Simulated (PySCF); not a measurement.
Someone meant to run HF/6-31G** (PySCF) on Cl$_{3}$Se, charge +1, singlet, at a GFN2-xTB geometry.

Input for PySCF:
```python
from pyscf import gto, scf

mol = gto.Mole()
mol.atom = '''
Se   -0.32323357    0.39183853    0.92051353
Cl   -2.82911868   -2.16466550   -0.87252947
Cl    0.37807165    3.06796751   -1.97373607
Cl    3.09751419   -1.68697905    1.00523849
'''
mol.basis = '6-31g**'
mol.charge = 1
mol.verbose = 4
mol.build()

mf = scf.RHF(mol)
mf.kernel()
mf.analyze()
```

It wrote (shortened):

```
MO #18  energy= -8.29061282161535  occ= 2
MO #19  energy= -8.29059828606161  occ= 2
MO #20  energy= -8.29054657383291  occ= 2
MO #21  energy= -8.29053285414918  occ= 2
MO #22  energy= -6.83224657560521  occ= 2
MO #23  energy= -6.81075925502937  occ= 2
MO #24  energy= -6.81074646074786  occ= 2
MO #25  energy= -2.80009691071137  occ= 2
MO #26  energy= -2.79198057034474  occ= 2
MO #27  energy= -2.79196615323617  occ= 2
MO #28  energy= -2.76744801554661  occ= 2
MO #29  energy= -2.76744800372451  occ= 2
MO #30  energy= -1.26363086733103  occ= 2
MO #31  energy= -1.26302081372056  occ= 2
MO #32  energy= -1.26294588168612  occ= 2
MO #33  energy= -0.969415444913166 occ= 2
MO #34  energy= -0.682209004591081 occ= 2
MO #35  energy= -0.682136250120106 occ= 2
MO #36  energy= -0.68145247162595  occ= 2
MO #37  energy= -0.681263464056137 occ= 2
MO #38  energy= -0.681200892791146 occ= 2
MO #39  energy= -0.681099452097273 occ= 2
MO #40  energy= -0.494105590807007 occ= 2
MO #41  energy= -0.494004785922392 occ= 2
MO #42  energy= -0.475629522629988 occ= 2
MO #43  energy= -0.391053594305327 occ= 0
MO #44  energy= -0.391015094487953 occ= 0
MO #45  energy= -0.197588804754793 occ= 0
MO #46  energy= 0.172083897232106  occ= 0
MO #47  energy= 0.261024689008814  occ= 0
MO #48  energy= 0.261034853240274  occ= 0
MO #49  energy= 0.27936827585593   occ= 0
MO #50  energy= 0.375748508256624  occ= 0
 ** Mulliken pop on meta-lowdin orthogonal AOs  **
 ** Mulliken pop  **
 ** Mulliken atomic charges  **
charge of    0Se =      0.00174
charge of    1Cl =      0.33276
charge of    2Cl =      0.33298
charge of    3Cl =      0.33252

WARN: System has nonzero charge 1; the dipole moment is origin-dependent.
Location of origin: [0. 0. 0.]

Dipole moment(X, Y, Z, Debye):  0.93998, -1.13946, -2.69110
```

Question: Why isn't this the intended calculation, and what should change?

Answer: Coordinates in bohr were typed where the program reads ångström. The run doesn't converge: `SCF not converged.`. Mend: convert the coordinates to ångström or declare the unit.
```diff
 mol.atom = '''
-Se   -0.32323357    0.39183853    0.92051353
-Cl   -2.82911868   -2.16466550   -0.87252947
-Cl    0.37807165    3.06796751   -1.97373607
-Cl    3.09751419   -1.68697905    1.00523849
+    Se   -0.17104784    0.20735202    0.48711478
+    Cl   -1.49710513   -1.14549165   -0.46172271
+    Cl    0.20006690    1.62349849   -1.04445615
+    Cl    1.63913392   -0.89271087    0.53194930
 '''
```
The mended run converges to -3777.63244 Eh.
